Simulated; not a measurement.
`O[Si](O)([SiH3])O[SiH3]` + ethylene → `C=C[Si](O)(O)[SiH3]` + silanol  (formal exchange of groups at the Si–O bond)

Computed with an electronic-structure code on PBE0-D4/def2-TZVP structures; ΔE is electronic, products minus reactants. CCSD(T)/CBS adds triple-zeta CCSD(T) − MP2 to the extrapolated MP2 energy (def2 sets, frozen cores). This one scheme is used for every species. DFT in def2-TZVPP. One conformer a species, not always the lowest.

| level | ΔE (kJ/mol) |
| --- | --- |
| PBE0-D4 | 120.6 |
| PBE0 | 119.6 |

Q: What does CCSD(T)/CBS give? (Estimate.)

A: the program gave: +129.0 kJ/mol. The listed levels differ from it by -8.4, -9.4 kJ/mol.

Largest T1 diagnostic among the species: 0.013.

From PBE to PBE0 (25 % exact exchange), in def2-TZVPP and without D4, ΔE moves by +6.6 kJ/mol. In def2-TZVPP, CCSD(T) changes the Hartree–Fock value by −19.9 kJ/mol (the triples alone add −3.4 kJ/mol) and MP2 changes it by −21.8 kJ/mol.

CCSD(T)/CBS has its own doubt, a few kJ/mol and more with outer-core shells, so smaller differences from it don't rank the levels.

Wall-clock times of runs on species here: PBE0-D4/def2-TZVP relaxation (4 runs), 2.9 to 66 s each. They ran on 2 threads of AMD EPYC 7R13 (where recorded), plus one NVIDIA H100 GPU for 2 of the runs. Some shared hosts and GPUs; development build.
